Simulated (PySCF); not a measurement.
A calculated (MN15, PySCF 2.14, ANO-RCC-VTZP, scalar relativity by spin-free X2C-1e) atom or ion has these occupied shells.

```tsv
shell	electrons	orbital energy (eV)	rms radius, mean of both spins (bohr)
1s α	1	-128421.7	0.0142
1s β	1	-128421.7	0.0142
2s β	1	-24251.7	0.0580
2s α	1	-24251.7	0.0580
2p β	3	-20074.3	0.0551
2p α	3	-20074.2	0.0551
3s β	1	-6165.7	0.149
3s α	1	-6165.3	0.149
3p β	3	-5028.2	0.154
3p α	3	-5027.9	0.154
3d α	5	-4015.9	0.141
3d β	5	-4015.9	0.141
4s α	1	-1589.8	0.320
4s β	1	-1589.3	0.320
4p α	3	-1219.9	0.346
4p β	3	-1219.3	0.346
4d α	5	-846.42	0.361
4d β	5	-845.97	0.361
4f α	7	-464.97	0.354
4f β	7	-464.57	0.354
5s β	1	-368.27	0.648
5s α	1	-368.09	0.648
5p α	3	-244.61	0.732
5p β	3	-244.21	0.732
5d α	5	-117.65	0.864
5d β	5	-115.28	0.864
6s α	1	-55.987	1.44
6s β	1	-53.324	1.44
6p α	3	-25.776	1.83
6p β	3	-23.042	1.83
5f α	7	-5.304	1.45
7s α	1	-4.621	4.32
5f β	1	-2.397	1.45
6d α	1	-2.128	3.42
```

(1) Name the element and its charge.

Results:

(1) Cm (curium, neutral), in [Rn] 5f8 6d1 7s1, one real determinant (an excited configuration).
